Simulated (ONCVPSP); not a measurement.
**LDA (Perdew-Zunger) ONCV dataset for Se, scalar-relativistic all-electron reference.**

```
Element                 : Se
Generator               : ONCVPSP 4.0.1
Type                    : optimised norm-conserving Vanderbilt (ONCV)
Functional              : LDA (Perdew-Zunger)
Relativity              : scalar-relativistic
Frozen core             : [Ar]
Valence charge          : 16
Reference configuration : 3d10 4s2 4p3.5 (charge +0.5)
Partial waves           : 4s: rc 1.65 bohr, ncon 4, nbas 8, qcut 4.3 1/bohr, 2 projectors, debl 2 Ha; 4p: rc 1.70 bohr, ncon 4, nbas 8, qcut 5.9 1/bohr, 2 projectors, debl 2.9 Ha; 3d: rc 0.55 bohr, ncon 5, nbas 8, qcut 17.1 1/bohr, 1 projector
Local potential         : polynomial inside 0.50 bohr (lpopt 2, dvloc0 -1 Ha)
Core correction         : Teter function, fcfact 1.5, rcfact 1.75
```

All-electron outer shells of the reference configuration (LDA (Perdew-Zunger), scalar-relativistic, ld1.x):

| shell | level (eV) | outermost node (bohr) | outermost maximum (bohr) |
| --- | --- | --- | --- |
| 3s | -217.68 | 0.24 | 0.50 |
| 3p | -157.72 | 0.21 | 0.50 |
| 3d | -58.39 | – | 0.45 |
| 4s | -22.10 | 0.70 | 1.49 |
| 4p | -10.95 | 0.74 | 1.77 |

(1) Estimate the cutoffs (Ha) at which the residual kinetic energy of the hardest occupied pseudo-wave falls to 1 and 0.1 mHa per electron.

(2) Does the potential have ghost states?

(3) Which valence shell sets the plane-wave cutoff?

(4) Tests: 3d10 4s2 4p4; 3d10 4s2 4p3; 3d10 4s2 4p2; 3d10 4s2 4p1. Which has the largest error in its energy relative to the reference configuration, and how large is it?

Answers

(1) 726 Ha and 802 Ha.

(2) Ghosts flagged at negative energy: s at -267.0 eV; GHOST(+) flagged for p at 30.2 eV. A true bound ghost makes a file unfit for plane-wave use.

(3) 3d: 726 Ha for 1 mHa per electron, against 16 Ha for 4s.

(4) 3d10 4s2 4p2, with -1.6 meV (all-electron minus pseudo) on +27.18 eV.

Cost: the ONCVPSP run behind this took 3.4 s of wall time on one thread (processor not recorded).
